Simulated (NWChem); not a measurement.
System: CH₇InO₂; SMILES of its parts CO.[OH][InH2]

Parts of the log:

```
             Northwest Computational Chemistry Package (NWChem) 7.3.0
             --------------------------------------------------------

 C1  symmetry detected

                             Geometry "geometry" -> ""
                             -------------------------

 Output coordinates in angstroms (scale by  1.889725989 to convert to a.u.)

  No.       Tag          Charge          X              Y              Z
 ---- ---------------- ---------- -------------- -------------- --------------
    1 In                  49.0000    -0.19334723    -0.71195431    -0.01914745
    2 H                    1.0000    -0.75378028    -0.94446628    -1.63379956
    3 H                    1.0000    -0.82291322    -1.30523687     1.47879552
    4 O                    8.0000     1.75721564    -0.12558267     0.01568465
    5 H                    1.0000     2.14776454    -0.23799323     0.88900548
    6 C                    6.0000     0.21149514     2.56158138    -0.13497044
    7 O                    8.0000    -0.77465324     1.58855102     0.19015969
    8 H                    1.0000     0.07180875     2.94992100    -1.15685881
    9 H                    1.0000     1.17344151     2.03095408    -0.07962753
   10 H                    1.0000     0.18873458     3.39506065     0.58541125
   11 H                    1.0000    -1.66051160     1.92428701     0.01836682

 Effective nuclear repulsion energy (a.u.)     386.2956061154

 Summary of "ao basis" -> "ao basis" (spherical)
 ------------------------------------------------------------------------------
       Tag                 Description            Shells   Functions and Types
 ---------------- ------------------------------  ------  ---------------------
 In                         def2-svp                10       26   4s4p2d
 H                          def2-svp                 3        5   2s1p
 O                          def2-svp                 6       14   3s2p1d
 C                          def2-svp                 6       14   3s2p1d

            General Information
            -------------------
          SCF calculation type: DFT
          Wavefunction type:  closed shell.
          No. of atoms     :    11
          No. of electrons :    50
           Alpha electrons :    25
            Beta electrons :    25
          Charge           :     0
          Spin multiplicity:     1
          Use of symmetry is: off; symmetry adaption is: off
          Maximum number of iterations: 150
          AO basis - number of functions:   103
                     number of shells:    49
          Convergence on energy requested:  1.00D-06
          Convergence on density requested:  1.00D-05
          Convergence on gradient requested:  5.00D-04

              XC Information
              --------------
                    Becke 1988 Exchange Functional  1.000
                Perdew 1981 Correlation Functional  1.000 local
                Perdew 1986 Correlation Functional  1.000 non-local

             Grid Information
             ----------------
          Grid used for XC integration:  medium
          Radial quadrature: Mura-Knowles
          Angular quadrature: Lebedev.
          Tag              B.-S. Rad. Rad. Pts. Rad. Cut. Ang. Pts.
          ---              ---------- --------- --------- ---------
          In                  1.55      123          11.0       590
          H                   0.35       45          13.0       434
          O                   0.60       49          11.0       434
          C                   0.70       49          11.0       434
          Grid pruning is: on
          Number of quadrature shells:   585
          Spatial weights used:  Erf1

      Superposition of Atomic Density Guess
      -------------------------------------

 Sum of atomic energies:        -408.55237322

      Non-variational initial energy
      ------------------------------

 Total energy =    -380.866291
 1-e energy   =   -1015.032283
 2-e energy   =     422.865357
 HOMO         =      -0.332255
 LUMO         =       0.016302

     ---------------------------------------------
      Total Density - Mulliken Population Analysis
     ---------------------------------------------

    Atom       Charge   Shell Charges
 -----------   ------   -------------------------------------------------------
    1 In  21    20.07   2.60 -0.60  0.76  0.37  3.23  2.76  0.66  0.24  9.70  0.35
    2 H    1     1.18   0.66  0.51  0.01
    3 H    1     1.17   0.65  0.51  0.01
    4 O    8     9.02   1.99  1.12  0.69  3.14  2.08  0.00
    5 H    1     0.67   0.54  0.07  0.06
    6 C    6     5.89   1.99  0.92  0.22  1.84  0.87  0.05
    7 O    8     8.58   1.99  1.08  0.64  2.98  1.89  0.01
    8 H    1     0.92   0.69  0.21  0.02
    9 H    1     0.93   0.69  0.22  0.02
   10 H    1     0.92   0.69  0.21  0.02
   11 H    1     0.65   0.53  0.07  0.06

   convergence    iter        energy       DeltaE   RMS-Dens  Diis-err
 ---------------- ----- ----------------- --------- --------- ---------
 d= 0,ls=0.0,diis     1   -382.7214958025 -5.94D+02  3.14D-02  9.85D-01
 d= 0,ls=0.0,diis     2   -381.1340194322  1.59D+00  2.65D-02  1.27D+01
 d= 0,ls=0.0,diis     3   -382.8290338904 -1.70D+00  4.18D-03  1.87D-01
 d= 0,ls=0.0,diis     4   -382.8373380640 -8.30D-03  1.75D-03  1.31D-01
 d= 0,ls=0.0,diis     5   -382.8491336000 -1.18D-02  4.34D-04  3.81D-03
  Resetting Diis
 d= 0,ls=0.0,diis     6   -382.8495328229 -3.99D-04  1.27D-04  3.34D-04
 d= 0,ls=0.0,diis     7   -382.8495749560 -4.21D-05  9.59D-05  2.08D-05
 d= 0,ls=0.0,diis     8   -382.8495651132  9.84D-06  6.62D-05  1.12D-04
 d= 0,ls=0.0,diis     9   -382.8495772517 -1.21D-05  1.20D-05  2.79D-06
 d= 0,ls=0.0,diis    10   -382.8495775960 -3.44D-07  2.84D-06  1.85D-07

         Total DFT energy =     -382.849577595982
      One electron energy =    -1018.934178633202
           Coulomb energy =      466.794671183430
    Exchange-Corr. energy =      -42.010704865742
 Nuclear repulsion energy =      211.300634719533

 Numeric. integr. density =       50.000016819158

                       DFT Final Molecular Orbital Analysis
                       ------------------------------------

 Vector   23  Occ=2.000000D+00  E=-2.463934D-01
              MO Center= -1.7D-01, -5.0D-01, -5.2D-01, r^2= 3.9D+00
   Bfn.  Coefficient  Atom+Function         Bfn.  Coefficient  Atom+Function
  ----- ------------  ---------------      ----- ------------  ---------------
    27      0.337974   2 H  s                13     -0.272988   1 In pz
    40      0.246795   4 O  px               28      0.227983   2 H  s
    75      0.198709   7 O  pz               32     -0.172230   3 H  s
    43      0.168797   4 O  px               78      0.153575   7 O  pz
    11     -0.123297   1 In px               33     -0.108186   3 H  s

 Vector   24  Occ=2.000000D+00  E=-2.255008D-01
              MO Center=  9.0D-01, -4.2D-01,  3.1D-01, r^2= 3.1D+00
   Bfn.  Coefficient  Atom+Function         Bfn.  Coefficient  Atom+Function
  ----- ------------  ---------------      ----- ------------  ---------------
    40      0.325883   4 O  px               41      0.288448   4 O  py
    32      0.248082   3 H  s                33      0.237740   3 H  s
    43      0.237334   4 O  px               42     -0.235922   4 O  pz
    44      0.204281   4 O  py               11     -0.195984   1 In px
    45     -0.171051   4 O  pz               39      0.124689   4 O  s

 Vector   25  Occ=2.000000D+00  E=-2.118413D-01
              MO Center=  1.6D+00, -1.2D-01,  1.5D-02, r^2= 1.4D+00
   Bfn.  Coefficient  Atom+Function         Bfn.  Coefficient  Atom+Function
  ----- ------------  ---------------      ----- ------------  ---------------
    41      0.511666   4 O  py               44      0.383349   4 O  py
    40     -0.225788   4 O  px               42      0.201991   4 O  pz
    43     -0.174444   4 O  px               45      0.149581   4 O  pz
    90      0.124482   9 H  s                12      0.112627   1 In py
    62     -0.105580   6 C  px               58     -0.091620   6 C  s

 Vector   26  Occ=0.000000D+00  E=-2.966588D-02
              MO Center= -5.1D-01, -2.5D-01, -3.7D-02, r^2= 6.1D+00
   Bfn.  Coefficient  Atom+Function         Bfn.  Coefficient  Atom+Function
  ----- ------------  ---------------      ----- ------------  ---------------
    15      0.524188   1 In py               72     -0.514939   7 O  s
    12      0.363870   1 In py              100      0.360144  11 H  s
    14     -0.326449   1 In px               71     -0.196751   7 O  s
    11     -0.195115   1 In px               41     -0.164105   4 O  py
    44     -0.142100   4 O  py               90     -0.112726   9 H  s

 Vector   27  Occ=0.000000D+00  E=-1.032479D-02
              MO Center=  1.0D-01, -3.0D-01,  1.2D-01, r^2= 5.9D+00
   Bfn.  Coefficient  Atom+Function         Bfn.  Coefficient  Atom+Function
  ----- ------------  ---------------      ----- ------------  ---------------
     4      0.637823   1 In s                 3      0.558705   1 In s
    33     -0.479227   3 H  s                39     -0.404952   4 O  s
   100      0.386058  11 H  s                72     -0.381727   7 O  s
    28     -0.377075   2 H  s                14      0.357433   1 In px
     1     -0.285101   1 In s                58     -0.275969   6 C  s

 Vector   28  Occ=0.000000D+00  E= 2.056651D-02
              MO Center= -6.7D-01, -9.6D-01,  1.1D-02, r^2= 6.1D+00
   Bfn.  Coefficient  Atom+Function         Bfn.  Coefficient  Atom+Function
  ----- ------------  ---------------      ----- ------------  ---------------
    14      0.753737   1 In px               28      0.695677   2 H  s
    33      0.580904   3 H  s                 4     -0.563815   1 In s
    15      0.561570   1 In py               39     -0.276860   4 O  s
     3     -0.254481   1 In s                58     -0.231102   6 C  s
    12      0.222155   1 In py               11      0.205805   1 In px

     ---------------------------------------------
      Total Density - Mulliken Population Analysis
     ---------------------------------------------

    Atom       Charge   Shell Charges
 -----------   ------   -------------------------------------------------------
    1 In  21    20.60   2.60 -0.60  0.93  0.23  3.22  2.79  1.01  0.31  9.60  0.50
    2 H    1     1.12   0.67  0.44  0.01
    3 H    1     1.12   0.67  0.45  0.01
    4 O    8     8.46   1.99  1.08  0.71  2.81  1.86  0.01
    5 H    1     0.83   0.69  0.07  0.07
    6 C    6     5.93   1.98  0.91  0.15  2.08  0.76  0.05
    7 O    8     8.30   1.99  1.08  0.65  2.89  1.68  0.01
    8 H    1     0.96   0.75  0.19  0.02
    9 H    1     0.94   0.72  0.20  0.02
   10 H    1     0.96   0.75  0.19  0.02
   11 H    1     0.80   0.68  0.05  0.07

     -------------------------------------------
      Total Density - Lowdin Population Analysis
     -------------------------------------------

    Atom       Charge   Shell Charges
 -----------   ------   -------------------------------------------------------
    1 In  21    20.76   1.39  0.54  0.66  0.41  3.03  2.85  1.09  0.52  9.33  0.93
    2 H    1     1.11   0.59  0.49  0.02
    3 H    1     1.11   0.59  0.50  0.02
    4 O    8     8.28   1.97  0.90  0.64  2.66  2.09  0.01
    5 H    1     0.94   0.57  0.18  0.19
    6 C    6     5.94   1.96  0.58  0.31  1.85  1.13  0.11
    7 O    8     8.02   1.97  0.87  0.56  2.72  1.88  0.02
    8 H    1     0.98   0.65  0.27  0.07
    9 H    1     0.97   0.63  0.27  0.08
   10 H    1     0.98   0.65  0.27  0.07
   11 H    1     0.90   0.56  0.16  0.18

     Multipole analysis of the density
     ---------------------------------

     L   x y z        total         alpha         beta         nuclear
     -   - - -        -----         -----         ----         -------
     0   0 0 0      0.000000    -25.000000    -25.000000     50.000000

     1   1 0 0     -0.752714     -5.491583     -5.491583     10.230452
     1   0 1 0      1.182876    -18.244142    -18.244142     37.671160
     1   0 0 1      0.302526     -0.355305     -0.355305      1.013136

     2   2 0 0    -31.753982    -88.351540    -88.351540    144.949098
     2   1 1 0     -3.065558      5.883140      5.883140    -14.831837
     2   1 0 1      2.575863     -0.097564     -0.097564      2.770991
     2   0 2 0    -26.646141   -193.728243   -193.728243    360.810345
     2   0 1 1     -0.659949      2.415250      2.415250     -5.490448
     2   0 0 2    -34.014521    -30.831617    -30.831617     27.648713
```

Level: BP86/def2-SVP with def2 effective core potentials on In. The geometry was optimised at PBE0/def2-SVP. No frequency run checked for a minimum. def2 effective core potentials on In; no spin-orbit coupling.

Write an input that gives this output.

One answer among several that fit: the input that was run:
```
start job
memory heap 200 mb stack 900 mb global 1100 mb
geometry units angstroms noautoz
  In    -0.412497    -0.716381    -0.056167
  H     -1.121626    -0.836708    -1.623938
  H     -1.016646    -1.217554     1.485261
  O      1.604362    -0.452955    -0.168537
  H      2.035401    -0.637015     0.672998
  C      0.506955     2.450014    -0.204150
  O     -0.596709     1.645209     0.194850
  H      0.356373     2.867596    -1.212875
  H      1.371781     1.770484    -0.221001
  H      0.672975     3.267854     0.515385
  H     -1.426855     2.121482     0.089978
end
basis spherical
  * library def2-svp
end
ecp
  In library def2-ecp
end
dft
  xc becke88 perdew86
  iterations 150
  mulliken
end
task dft energy
```
